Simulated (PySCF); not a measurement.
Match the calculated data to a structure.

All candidates are C2H5F3OSi.

| technique | computed result |
| --- | --- |
| Polarisability | 54.4 au [CAM-B3LYP/def2-SVPD] |
| Rotational structure | rotational constants A, B, C: 5.872, 0.855, 0.775 GHz [GFN2-xTB] |
| 13C NMR | chemical shifts (computed TMS as zero) by class: 124.0 (1 C), 70.3 (1 C) ppm [GIAO PBE0/pcSseg-1] |
| NMR, other nuclei | isotropic shieldings of nuclei other than C and H, by class: 280 (1 O), 312 (2 F), 338 (1 F), 373 (1 Si) ppm [GIAO PBE0/pcSseg-1] |
| UV, first state | lowest singlet excitation: 8.24 eV (150 nm, f = 0.016) [TDDFT CAM-B3LYP/def2-SVPD] |
| 1H NMR | chemical shifts (computed TMS as zero) by class: 6.32 (1 H), 4.84 (2 H), 4.32 (2 H) ppm [GIAO PBE0/pcSseg-1] |
| UV, strongest line | among the 8 lowest singlet transitions: S4 at 8.95 eV (138 nm, f = 0.056) [TDDFT CAM-B3LYP/def2-SVPD] |

Electronic properties: PySCF, gas phase, density fitting. Levels stand in brackets. One conformer (not necessarily the lowest) at the GFN2-xTB geometry, without solvent, vibrations or thermal averaging. NMR classes are plain means over equivalent atoms (diastereotopic ones count apart unless rotation or inversion swaps them), as if these changed places fast.

Question: Which candidate is it?
A. `O[SiH2]CC(F)(F)F`
B. `FC(F)O[C@@H](F)[SiH3]`
C. `F[SiH2]OCC(F)F`
D. `OCC(F)(F)[SiH2]F`

Answer: C. It is `F[SiH2]OCC(F)F`. Numbering: `[F:1][SiH2:2][O:3][CH2:4][CH:5]([F:6])[F:7]`. Its formula, C2H5F3OSi, gives 0 degrees of unsaturation, so no ring and no π bond. 2 carbons fall into 2 classes; from least to most shielded: CHF2 carbon [C5] (124.0 ppm), sp3 carbon bound to oxygen [C4] (70.3 ppm). Hydrogen classes from least to most shielded: 1 H on a CHF2 carbon, C5 (6.32 ppm), 2 H on a fluorine-bound silicon, Si2 (4.84 ppm), 2 H on an sp3 carbon bound to oxygen, C4 (4.32 ppm). The other shieldings belong to: 280 ppm, silyl ether oxygen [O3]; 312 ppm, fluorine of a CF2 group [F6/F7]; 338 ppm, silicon-bound fluorine [F1]; 373 ppm, fluorine-bound silicon [Si2]. The optimised geometry has point group C1 and is an asymmetric top.

The others, at the same levels:
- `O[SiH2]CC(F)(F)F` fails: its computed 13C shifts are 138.2 (1 C), 26.7 (1 C) ppm, 1H shifts are 5.09 (2 H), 1.86 (1 H), 1.58 (2 H) ppm and rotational constant A is 4.004 GHz (against 5.872 GHz).
- `FC(F)O[C@@H](F)[SiH3]` fails: its computed 13C shifts are 122.2 (1 C), 111.6 (1 C) ppm, 1H shifts are 6.79 (1 H), 6.27 (1 H), 4.01 (3 H) ppm and strongest line among the 8 lowest singlet transitions is S6 at 9.28 eV (134 nm, f = 0.145) (against S4 at 8.95 eV).
- `OCC(F)(F)[SiH2]F` fails: its computed 13C shifts are 136.5 (1 C), 72.8 (1 C) ppm, 1H shifts are 5.14 (2 H), 4.46 (2 H), 1.16 (1 H) ppm and lowest singlet excitation is 7.29 eV (170 nm, f = 0.011) (against 8.24 eV).

Each candidate is one conformer, not necessarily the lowest. Dipoles, sizes and rotational constants follow the conformer. The torsions of the flexible species, by atom-mapped SMILES:
- `[F:1][SiH2:2][O:3][CH2:4][CH:5]([F:6])[F:7]`: F1–Si2–O3–C4 60°, Si2–O3–C4–C5 167°, O3–C4–C5–F6 159°
- `[OH:1][SiH2:2][CH2:3][C:4]([F:5])([F:6])[F:7]`: O1–Si2–C3–C4 64°, Si2–C3–C4–F5 -58°, H–O1–Si2–C3 -49°
- `[F:1][CH:2]([F:3])[O:4][C@@H:5]([F:6])[SiH3:7]`: F1–C2–O4–C5 73°, C2–O4–C5–F6 65°
- `[OH:1][CH2:2][C:3]([F:4])([F:5])[SiH2:6][F:7]`: O1–C2–C3–F4 95°, C2–C3–Si6–F7 -51°, H–O1–C2–C3 164°

Wall times with 12 atoms in the input: PBE0/pcSseg-1 NMR shielding (4 runs), 31 to 38 s each; TDDFT B3LYP/def2-SVPD, 64 s; TDDFT CAM-B3LYP/def2-SVPD (3 runs), 67 to 80 s each. They ran on one thread of Arm Neoverse N1. The times give a sense of scale, and aren't a controlled comparison. The hosts were shared with other jobs, which can slow a run.
